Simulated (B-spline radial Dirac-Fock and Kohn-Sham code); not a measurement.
Elastic and transport cross sections of tennessine for electrons

These are calculated numbers from an atomic code on a B-spline grid; the model is relativistic (Dirac) partial waves in the static field of the Dirac-Fock atom with Furness-McCarthy exchange, without polarisation or absorption potentials. σ_tr1 and σ_tr2 weight the cross section with 1 − P₁ and 1 − P₂ of cos θ; "backward" is the share scattered beyond 90°.

| energy (eV) | σ (a₀²) | σ_tr1 (a₀²) | σ_tr2 (a₀²) | σ/σ_tr1 | backward (%) |
| --- | --- | --- | --- | --- | --- |
| 8410 | 5.08 | 0.321 | 0.446 | 15.8 | 2.2 |
| 8490 | 5.06 | 0.317 | 0.442 | 16.0 | 2.2 |
| 10000 | 4.65 | 0.255 | 0.370 | 18.2 | 1.8 |
| 12800 | 4.08 | 0.183 | 0.280 | 22.3 | 1.3 |
| 12900 | 4.06 | 0.181 | 0.277 | 22.5 | 1.3 |
| 14300 | 3.85 | 0.157 | 0.246 | 24.5 | 1.1 |
| 16700 | 3.54 | 0.127 | 0.204 | 27.9 | 0.94 |
| 20000 | 3.21 | 0.0985 | 0.163 | 32.6 | 0.78 |
| 23000 | 2.97 | 0.0809 | 0.137 | 36.7 | 0.68 |
| 26400 | 2.75 | 0.0666 | 0.115 | 41.3 | 0.60 |
| 30000 | 2.56 | 0.0555 | 0.0972 | 46.1 | 0.53 |
| 31100 | 2.51 | 0.0528 | 0.0928 | 47.5 | 0.51 |
| 32400 | 2.45 | 0.0498 | 0.0879 | 49.2 | 0.50 |
| 34700 | ? | ? | ? | ? | ? |
| 36600 | 2.29 | 0.0418 | 0.0748 | 54.7 | 0.45 |
| 38400 | 2.23 | 0.0391 | 0.0702 | 57.0 | 0.43 |
| 40500 | 2.16 | 0.0362 | 0.0654 | 59.6 | 0.41 |
| 42100 | 2.11 | 0.0343 | 0.0621 | 61.7 | 0.40 |

Question: Fill in the row for 34.7 keV.

Answer: σ = 2.36 a₀², σ_tr1 = 0.0451 a₀², σ_tr2 = 0.0803 a₀², σ/σ_tr1 = 52.2, backward 0.47 %. The ratio σ/σ_tr1 is roughly the number of elastic collisions that randomise the direction.
